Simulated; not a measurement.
The numbers below are computed, except where a source is named.
Task: No2+, configuration [Rn] 5f12.5 7s1.5 (fractional occupations, a model configuration). Level of theory: Dirac Kohn-Sham, PBE, spin-unpolarised, spherical densities, point nucleus; open shells are shared between the two j in proportion to 2j + 1 (a radial shooting solver on a logarithmic mesh with Libxc functionals). Some entries of the table are withheld. Estimate them.

orbital     occ.  eigenvalue (eV)  <r^2> (bohr^2)
1s1/2          2        -150025.3       0.0001916
2s1/2          2        -29202.59        0.002774
2p1/2          2        -28226.36        0.001864
2p3/2          4        -21726.60        0.003020
3s1/2          2        -7619.479         0.01808
3p1/2          2        -7180.533         0.01608
3p3/2          4        -5642.478         0.02210
3d3/2          4        -4986.458         0.01636
3d5/2          6        -4696.519         0.01792
4s1/2          2        -2068.847         0.08222
4p1/2          2        -1866.196         0.08104
4p3/2          4        -1444.919          0.1064
4d3/2          4        -1135.398          0.1031
4d5/2          6        -1061.722          0.1107
4f5/2          6        -653.8869         0.09901
4f7/2          8        -633.1772          0.1025
5s1/2          2        -497.8905          0.3326
5p1/2          2              (1)          0.3535
5p3/2          4              (2)          0.4645
5d3/2          4        -181.9152             (3)
5d5/2          6        -165.6055             (4)
6s1/2          2         -87.6951           1.578
6p1/2          2         -61.9709           1.936
6p3/2          4         -43.9213           2.781
5f5/2    5.35714         -31.9660             (5)
5f7/2    7.14286         -29.4533             (6)
7s1/2        1.5         -18.9325           9.783

Result: 
(1) 5p1/2 eigenvalue (eV): -413.6745
(2) 5p3/2 eigenvalue (eV): -302.6175
(3) 5d3/2 <r^2> (bohr^2): 0.5549
(4) 5d5/2 <r^2> (bohr^2): 0.5996
(5) 5f5/2 <r^2> (bohr^2): 1.165
(6) 5f7/2 <r^2> (bohr^2): 1.243

Time and hardware: the calculation behind this took 0.19 s on one thread (processor not recorded).
